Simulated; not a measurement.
Results of a calculation; reference values are marked as such.
Exchange energies: the exact (Fock) value of the Kohn-Sham orbitals and density-functional approximations, as 100 (|E| - |E exact|)/|E exact|, negative where the magnitude is too small. Species: Mn2+ [Ar] 3d5; Fr4+ [Hg] 6p3; At2+ [Hg] 6p3; Lu+ [Xe] 4f14 6s2; Rg [Rn] 5f14 6d10 7s1. Code: a radial shooting solver on a logarithmic mesh with Libxc functionals. Model: non-relativistic Kohn-Sham, PBE, spin-polarised, spherical densities, point nucleus. Every spin shell is full or empty, so the densities are truly spherical. Functionals are evaluated on that one density, not self-consistently.

functional           Mn2+      Fr4+      At2+       Lu+        Rg
exact (hartree)  -50.6279  -393.276  -379.775  -282.260  -586.915
LDA                 -6.54     -3.71     -3.73     -3.81     -3.29
PBE                 -0.39     -0.38     -0.37     -0.12     -0.35
PBEsol              -2.88     -1.78     -1.79     -1.67     -1.60
revPBE              -0.10     -0.30     -0.29     -0.02     -0.29
RPBE                0.00     -0.27     -0.26     +0.02     -0.26
PW91                +0.05     0.00     +0.01     +0.28     +0.01
WC                  -1.15     -0.64     -0.64     -0.43     -0.56
SOGGA               -2.91     -1.79     -1.79     -1.67     -1.60
B86b                +0.16     -0.05     -0.04     +0.25     -0.05
G96                 +0.32     +0.43     +0.44     +0.68     +0.45
APBE                +0.59     +0.19     +0.20     +0.51     +0.15
TPSS                +0.16     -0.48     -0.47     -0.17     -0.52
Tao-Mo              -0.35     -0.87     -0.86     -0.61     -0.84
TASK                -2.69     -1.78     -1.79     -1.80     -1.62
MVS                 -0.01     +0.04     +0.05     +0.21     +0.01

Run times: 5 timed runs behind this took 0.17 to 0.41 s of wall time each (median 0.34 s), on one thread (processor not recorded).
